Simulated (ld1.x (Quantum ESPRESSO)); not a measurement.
**Pseudopotential generation for Ba (Z = 56): PAW, LDA (PZ), scalar-relativistic.**

```
Element                 : Ba
Generator               : ld1.x (Quantum ESPRESSO) 7.5
Type                    : PAW
Functional              : LDA (PZ)
Relativity              : scalar-relativistic
Frozen core             : [Kr] 4d10
Valence charge          : 10
Reference configuration : 5s2 5p6 5d0 6s2 6p0
Partial waves           : 5s (bound): rcut 2.90, rcutus 3.10 bohr; 6s (bound): rcut 2.90, rcutus 3.10 bohr; 5p (bound): rcut 0.80, rcutus 0.90 bohr; 6p (bound, empty): rcut 0.80, rcutus 0.90 bohr; 5d (bound, empty): rcut 3.30, rcutus 4.55 bohr; 5d channel at 0.6 Ry: rcut 3.30, rcutus 4.55 bohr
Local potential         : all-electron potential smoothed inside 1.90 bohr (lloc = -1)
Core correction         : Bessel-smoothed model core inside 0.70 bohr
Augmentation charge     : BESSEL, radius 0.60 bohr
```

All-electron outer shells of the reference configuration (LDA (PZ), scalar-relativistic, ld1.x):

```tsv
shell	level (eV)	outermost node (bohr)	outermost maximum (bohr)
4p	-180.62	0.35	0.65
4d	-89.65	0.32	0.70
5s	-33.80	0.80	1.47
5p	-18.80	0.86	1.67
6s	-3.35	1.96	4.05
5d	-2.14	1.00	2.52
6p	-1.28	2.36	5.40
```

(1) Is a potential produced?

Results:

(1) No. ld1.x (Quantum ESPRESSO) 7.5 stopped with "new_paw_hamiltonian: negative rho": the spherical valence density built from the smooth waves and the augmentation charge turned negative at some radius.

Time and hardware: the run behind this lasted 0.88 s of wall time on one thread (processor not recorded).
